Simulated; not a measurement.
The same path of ClFH2OSi + H2O (9 atoms, charge 0, multiplicity 1) was run twice with different band settings. Lost on the way: Si1–H2, O7–H9. Made: Si1–O7, H2–H9.

All numbers below come from an electronic-structure code, RKS B3LYP-D4/def2-SVP.

Relaxed end points:

```xyz
9
Properties=species:S:1:pos:R:3
Si -0.401 0.215 0.112
H -0.141 0.557 1.509
F 0.935 -0.256 -0.688
O -0.980 1.575 -0.610
H -1.272 1.528 -1.528
Cl -1.778 -1.319 -0.146
O 0.956 -2.016 1.459
H 1.558 -1.943 0.704
H 0.295 -2.655 1.156
```

```xyz
9
Properties=species:S:1:pos:R:3
Si -0.527 -0.453 -0.618
H 2.048 -0.594 2.998
F 0.891 -0.073 -1.291
O -1.388 0.909 -0.359
H -1.324 1.618 -1.010
Cl -1.441 -1.743 -1.938
O -0.327 -1.179 0.833
H -0.233 -2.139 0.850
H 1.473 -0.658 2.502
```

Common settings: movable images 9; climbing image yes; spring 5.0 eV/Å²; optimiser quadratic models (default); start path through a guess of the saddle point; iteration limit 60; end points relaxed.

| run | force threshold |
| --- | --- |
| 1 | 0.03 eV/Å |
| 2 | 0.5 eV/Å |

Question: What does each run give, and how far can it be trusted?

Answer: Run 1: converged after 45 iterations, highest image 1.542 eV above the first end. Neighbouring images differ by up to 1.9 eV, so the band resolves the path poorly. A vibrational analysis at the climbing image gives one clearly imaginary mode, 1348i cm⁻¹: a first-order saddle point.
Run 2: converged after 21 iterations, highest image 1.566 eV above the first end. The threshold of 0.5 eV/Å is loose, so the images may lie well off the minimum-energy path. Neighbouring images differ by up to 1.9 eV, so the band resolves the path poorly. The order of the point at the top wasn't checked.
The orbitals stay closed-shell, which can raise the energy where a bond breaks towards radicals; this wasn't checked here.

Wall-clock times: B3LYP-D4/def2-SVP relaxation (2 runs, 9 atoms), 43 to 59 s each; B3LYP-D4/def2-SVP vibrational analysis, 1.9 min; B3LYP-D4/def2-SVP path search (2 runs, 9 atoms), 9.2 to 12 min each. They ran on 2 threads of AMD EPYC 7R43 (Zen 3). Launch command: `dft run input.yaml --threads 2 --pin off --max-ram 3072MiB --backend cpu --events-out ev --progress --plain --runs-dir out`. The times give a sense of scale, and aren't a controlled comparison. The hosts were shared, and the program was a development build.
